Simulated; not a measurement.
All-electron atom: Fr45+ in [Kr] 4d6.

Method: non-relativistic Kohn-Sham, LB94 model potential, spin-polarised, spherical densities, point nucleus; open shells are filled with parallel spins first (spin-orbit coupling, left out, can overturn this in heavy ions); relativity is left out, which matters for an element this heavy; computed with a radial shooting solver on a logarithmic mesh with Libxc functionals.

Energy parts (eV):
part                   energy
kinetic             575667.53
electron-nucleus  -1270150.56
Hartree             127815.95
(The LB94 potential has no energy functional, so no total or exchange-correlation energy is given.)

Orbitals (lengths in bohr, moments of r in powers of bohr):
orbital  occ.  eigenvalue (eV)      <r>       <r^4>
1s down     1        -91746.05  0.01738   4.093e-07
1s up       1        -91745.76  0.01738   4.093e-07
2s up       1        -17479.06  0.07285  0.00006451
2s down     1        -17476.40  0.07283  0.00006447
2p up       3        -16955.62  0.06145  0.00004009
2p down     3        -16954.24  0.06144  0.00004006
3s down     1        -5849.538   0.1801    0.001990
3s up       1        -5849.279   0.1800    0.001991
3p up       3        -5601.797   0.1708    0.001728
3p down     3        -5601.101   0.1709    0.001728
3d up       5        -5143.089   0.1483    0.001105
3d down     5        -5140.041   0.1484    0.001106
4s up       1        -2708.821   0.3588     0.02869
4s down     1        -2699.724   0.3587     0.02871
4p up       3        -2596.303   0.3546     0.02821
4p down     3        -2587.397   0.3545     0.02822
4d up       5        -2394.498   0.3419     0.02594
4d down     1        -2386.640   0.3415     0.02590

The highest occupied level is 4d down at -2386.6 eV. The density falls to 0.001 e/bohr^3 at r = 0.95 bohr. The spin density at the nucleus is -2.082 e/bohr^3 (1s 0.962, 2s -9.578, 3s 9.689, 4s -3.155). For comparison, the ionisation energy in NIST's Atomic Spectra Database is 2384 eV (theoretical). In exact Kohn-Sham theory the highest level is minus the ionisation energy, but local and semilocal functionals leave it too shallow, through self-interaction and a potential that decays too fast; potentials with the right tail come closer.

Cost: the run behind this needed 0.23 s on one thread (processor not recorded).
